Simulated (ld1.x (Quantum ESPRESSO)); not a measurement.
**At (Z = 85): PAW pseudisation with PBEsol, fully relativistic reference atom.**

ld1.x (Quantum ESPRESSO) 7.5 was run on this input:

```
&input
   title='At', zed=85., rel=2, dft='PBESOL', iswitch=3,
   config='[Xe] 4f14 5d10 6s2 6p5', rel_dist='average',
   nld=3, rlderiv=2.15, eminld=-3.0, emaxld=5.0, deld=0.02
 /
 &inputp
   pseudotype=3, lpaw=.true., tm=.true., lloc=-1, rcloc=1.70,
   nlcc=.true., new_core_ps=.true.,
   which_augfun='GAUSS', rmatch_augfun=0.70,
   file_pseudopw='At.UPF', file_wfcaegen='ae.wfc', file_wfcncgen='nc.wfc', file_beta='beta', file_chi='chi', file_wfcusgen='us.wfc'
 /
4
6S  1  0   2.00   0.00  0.80  0.95  0.0
6S  1  0   0.00  -1.10  0.80  0.95  0.0
6P  2  1   5.00   0.00  1.40  1.95  0.0
6P  2  1   0.00   0.15  1.40  1.95  0.0
 &test
   configts(1)='6s2 6p5'
 /
```

Command:

```bash
ld1.x < At.in > At.out
```

Resulting log (shortened: banner, matrices, multipoles, cross overlaps and the repeated all-electron block are left out):

```
[... start of the log left out ...]

      Local pseudo, rcloc= 1.703 Estimated cut-off energy=     8.69 Ry

      Computing core charge for nlcc:

       r > 1.56 : true rho core
      Core charge pseudized with two Bessel functions
      Integrated core pseudo-charge :  19.65

     Fully relativistic calculation: |psi|^2

     Wfc 6S LC norm =  0.99984970 SC norm =  0.00014592 missing  0.00000437
     Speed at rcutus      0.216 a.u.,  v/c =  0.001576,  (v/c)^2 =  0.00000248

     Wfc 6P LC norm =  0.99990010 SC norm =  0.00009944 missing  0.00000045
     Speed at rcutus      1.011 a.u.,  v/c =  0.007381,  (v/c)^2 =  0.00005448

     Wfc 6P LC norm =  0.99992706 SC norm =  0.00006503 missing  0.00000792
     Speed at rcutus      0.929 a.u.,  v/c =  0.006783,  (v/c)^2 =  0.00004601
      Wfc-us  6S rcutus= 0.958  Estimated cut-off energy=    91.02 Ry
      Wfc-us  6S rcutus= 0.958  Estimated cut-off energy=    91.84 Ry
      Wfc-us  6P rcutus= 1.930  Estimated cut-off energy=    19.96 Ry
      Wfc-us  6P rcutus= 1.930  Estimated cut-off energy=    19.22 Ry
      Wfc-us  6P rcutus= 1.930  Estimated cut-off energy=    21.13 Ry
      Wfc-us  6P rcutus= 1.930  Estimated cut-off energy=    19.88 Ry

     Required augmentation: GAUSS   radius:    0.700000
     Message from routine us2paw:
     GAUSS augmentation functions are ususally harder than BESSEL; use BESSEL instead unless you have discontinuity in local potential

 %%%%%%%%%%%%%%%%%%%%%%%%%%%%%%%%%%%%%%%%%%%%%%%%%%%%%%%%%%%%%%%%%%%%%%%%%%%%%%
     Error in routine new_paw_hamiltonian (1):
     negative rho
 %%%%%%%%%%%%%%%%%%%%%%%%%%%%%%%%%%%%%%%%%%%%%%%%%%%%%%%%%%%%%%%%%%%%%%%%%%%%%%

     stopping ...
```

The run stopped because the spherical valence density built from the smooth waves and the augmentation charge turned negative at some radius.

The run took about 0.24 s on one core of a shared server CPU.
